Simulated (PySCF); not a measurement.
**Structure from 2D NMR**

Compound of formula C₄H₃F₃O₂. Correlations simulated from computed shifts and the bond graph:

HSQC (one-bond C–H):
```
  δH     δC
8.08  165.3
5.02   62.5
```

HMBC (two and three bonds, from the bond graph):
```
  δH                   δC
8.08                 62.5
5.02  168.2, 165.3, 134.1
```

Carbons without hydrogens: δ 168.2, 134.1.

Fast rotation and ring inversion assumed for equivalent nuclei, isolated molecule, a single conformation, non-relativistic Hamiltonian. Geometry from GFN2-xTB; GIAO PBE0/pcSseg-1 shieldings; PySCF 2.14.0 with density-fitted response routines.

δ = σ(ref) − σ, references computed at the same level: ¹H (31.72 ppm), ¹³C (186.93 ppm) vs TMS.

Exchangeable hydrogens are left out of these lists.

Assemble the structure.

Answers

`C(=O)OCC(F)=C(F)F`.

Structure with atom numbers: `[O:1]=[CH:2][O:3][CH2:4][C:5]([F:6])=[C:7]([F:8])[F:9]`; H(Xn) means a hydrogen on atom n.

- δC 168.2 is C7, a fully substituted alkene carbon.
- δC 165.3 is C2, an ester carbonyl carbon (δH 8.08).
- δC 134.1 is C5, a fully substituted alkene carbon.
- δC 62.5 is C4, an allylic sp3 CH2 bonded to O (δH 5.02).
- HMBC from δH 5.02 reaches the proton-free carbons C7, C5.

The shifts were computed for this structure.

Shifts are as computed. Against solution values, carbons near 30 ppm lie about +3 ppm off and those near 130 ppm about +5 ppm. Of 1211 compounds with measured shifts, 218 miss one by over three times the rms of a fit or turn the order of signals round; such compounds aren't used in these exercises.

Run time: the PBE0/pcSseg-1 NMR shielding run behind this (12 atoms in its input) took 37 s of wall time on one thread (processor not recorded).
